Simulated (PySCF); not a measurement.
These 2 structures share the formula C6H4ClF. Theory: PBE0-D3(BJ)/def2-SVP geometry optimisation, gas phase (PySCF). One conformer each; no zero-point energy, no entropy. No frequencies were run at this level. Point groups hold within 0.08 Å.

Task: Rank from lowest to highest electronic energy at this level (kcal/mol).
A. `Fc1ccc(Cl)cc1`
B. `Fc1cccc(Cl)c1`

Result: B (0.0), A (0.3).

Neighbours under 2.5 kcal/mol apart (Fc1cccc(Cl)c1 and Fc1ccc(Cl)cc1) can change places with a better method, another conformer or zero-point energy.

```csv
SMILES,E (Eh),E rel (kcal/mol),dipole (D),point group,"A, B, C (MHz)"
Fc1cccc(Cl)c1,-790.19205,0.0,1.42,Cs,"3438, 1176, 876.1"
Fc1ccc(Cl)cc1,-790.19156,0.3,0.20,C2v,"5669, 955.3, 817.6"
```

Task: How do the relative energies change in single points at PBE0/pcSseg-1 (no added dispersion term) on the same geometries?

Result: 
```csv
SMILES,PBE0-D3(BJ)/def2-SVP (kcal/mol),PBE0/pcSseg-1 (kcal/mol),shift
Fc1cccc(Cl)c1,0.0,0.0,0.0
Fc1ccc(Cl)cc1,0.3,0.2,-0.1
```

Each column counts from its own lowest isomer. The order is unchanged; the largest shift is 0.1 kcal/mol.

Wall-clock times with 12 atoms in the input: PBE0/pcSseg-1 NMR shielding (2 runs), 14 to 15 s each; PBE0-D3(BJ)/def2-SVP geometry optimisation (2 runs), 33 to 56 s each. They ran on one thread (processor not recorded). Each time covers all that its run computed.
